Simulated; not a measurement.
Results of a calculation; reference values are marked as such.
Ionisation of the bohrium ion Bh+, [Rn] 5f14 6d4 7s2, to Bh2+, [Rn] 5f14 6d4 7s1, under several functionals. Dirac Kohn-Sham, spin-unpolarised, spherical densities, point nucleus; open shells fill j = l - 1/2 first; a radial shooting solver on a logarithmic mesh with Libxc functionals.

functional                                        E(Bh+) (hartree)  Exc (hartree)  IE (eV)  -e(HOMO) (eV)  <r> HOMO (bohr)  IE error (eV)
PW91                                                   -41888.0638      -645.1090   18.652         13.602            1.995         +1.152
LDA (Slater exchange, Perdew-Zunger correlation)       -41864.6949      -621.5332   18.891         13.819            1.992         +1.391
XLYP                                                   -41888.6948      -645.7294   18.540         13.407            2.001         +1.040
LDA (Slater exchange, Perdew-Wang correlation)         -41864.6769      -621.5148   18.884         13.818            1.992         +1.384
B86b exchange with PBE correlation                     -41887.5408      -644.5794   18.603         13.545            1.996         +1.103
revPBE                                                 -41886.0110      -643.0374   18.480         13.461            1.995         +0.980

NIST Atomic Spectra Database: 17.5 eV (semi-empirical). Closest: revPBE. The Delta-SCF values span 0.41 eV, the total energies 24.02 hartree. The highest occupied level is 6d3/2. Spin polarisation and multiplet splitting are left out, so open shells lie too high by an amount that depends on their filling.

Beside tabulated values, note that spin-unpolarised runs miss the spin-polarisation part of the exchange energy of open shells.

Cost: 12 timed runs behind this needed 0.22 to 0.24 s of wall time each (median 0.23 s), on one thread (processor not recorded).
